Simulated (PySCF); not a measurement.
## Dipole moment and polarisability of `Cc1cnncc1C#N`

Compound: C₆H₅N₃.
Structure used (GFN2-xTB), in Å, numbered top down from 1:
```xyz
14
C6H5N3 angstrom
C      1.8257    0.2111    0.0293
C      0.4144   -0.2646    0.0198
C      0.0885   -1.6267    0.0360
N     -1.1440   -2.0857    0.0141
N     -2.1556   -1.2691   -0.0189
C     -1.9620    0.0291   -0.0345
C     -0.6783    0.6031   -0.0201
C     -0.5312    2.0091   -0.0464
N     -0.4359    3.1509   -0.0702
H      2.2504    0.1164   -0.9711
H      2.4270   -0.3961    0.7033
H      1.8856    1.2559    0.3269
H      0.8639   -2.3798    0.0684
H     -2.8491    0.6459   -0.0588
```

Level: PBE0/def2-SVPD (PySCF), static field, nuclei fixed, core orbitals frozen in the response. The polarisability tensor in these axes (au):

```
x    93.03   1.89   0.46
y     1.89 111.33  -1.22
z     0.46  -1.22  50.73
```

**Question.** What are the eigenvalues, a third of the trace, and Δα (Δα² = ½Σ(αi − αj)² over the three pairs)?

**Answer.** Principal values 50.69, 92.85 and 111.55 au; mean 85.03 au = 12.60 Å³ = 14.02 × 10⁻⁴⁰ C²·m²/J; Δα = 53.99 au (63 % of the mean).

**Question.** What is the dipole moment, and where does it point?

**Answer.** (3.04, -0.70, 0.04) D, 3.12 D in size, pointing from the negative to the positive side. Measured along this direction, the outermost atoms are H14 at the negative end and H11 at the positive end.

**Question.** Find the Langevin capture rate constant for NH4+ (18.034 u) meeting this molecule (119.048 u), k = 2.342 × 10⁻⁹ cm³/s × √(α in Å³ / reduced mass in u).

**Answer.** The reduced mass is 15.66 u, so k = 2.10 × 10⁻⁹ cm³/s. The formula leaves out the permanent dipole, which adds to the capture rate.

**Question.** Refractivity n − 1 of an ideal gas of it at 350 K and 1 atm, from the electronic α?

**Answer.** N = p/kT = 2.0968 × 10¹⁹ cm⁻³, so n − 1 = 2π × N × 12.60 × 10⁻²⁴ cm³ = 1660 × 10⁻⁶ at long wavelengths.

**Question.** What are the principal values of the traceless quadrupole moment, Θ = ½Σq(3rr − r²1), about the centre of nuclear charge?

**Answer.** -23.68, 7.51, 16.17 D·Å. The values depend on the origin, since the dipole doesn't vanish. The electronic extent ⟨r²⟩ about the same centre is 1079 bohr², a root-mean-square distance of 2.21 Å for the 62 electrons.

Isolated species at its GFN2-xTB geometry, gas phase.

Cost: the TDDFT PBE0/def2-SVPD run behind this (14 atoms in its input) took 64 s (wall time) on one thread (processor not recorded).
